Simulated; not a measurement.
# Telling isomers of GaH6PSi2 apart by their spectra

These gas-phase data were calculated for one isomer of GaH6PSi2 at PBE0-D3(BJ)/def2-SVP (harmonic, unscaled wavenumbers; equilibrium rotational constants with average atomic masses):

| Property | Result |
| --- | --- |
| rotational constants | 2.472, 2.022, 1.218 GHz |
| all wavenumbers above 1500 cm⁻¹ | 2422, 2225, 2223, 2201, 2200, 1971 |

Candidates:

(1) `[SiH2]1P[SiH2][GaH]1`, a singlet
(2) `[SiH2]1[SiH2][GaH][PH]1`, a singlet

Q: Which candidate do the data belong to? Where the bands don't settle it, estimate the moments of inertia from typical bond lengths.

A: Candidate (2). The rotational constants decide: (1) would give 2.745, 1.749, 1.165 GHz.

The same quantities for all candidates:

|  | rotational constants (GHz) | wavenumbers above 1500 cm⁻¹ | E above the lowest, PBE0-D3(BJ)/def2-SVP (kcal/mol) |
| --- | --- | --- | --- |
| (1) | 2.745, 1.749, 1.165 | 2412, 2217, 2215, 2187, 2182, 1967 | 5.9 |
| (2) | 2.472, 2.022, 1.218 | 2422, 2225, 2223, 2201, 2200, 1971 | 0.0 |

Programs: an electronic-structure code.

Time and hardware: 4 timed runs behind this (inputs of 10 atoms) needed 40 s to 2.6 min of wall time each, on 2 threads of Arm Neoverse V2. Launch command: `dft run input.yaml --threads 2 --pin off --max-ram 4350MiB --events-out events.jsonl --progress --plain --runs-dir runs`. The hosts were shared, and the program was a development build.
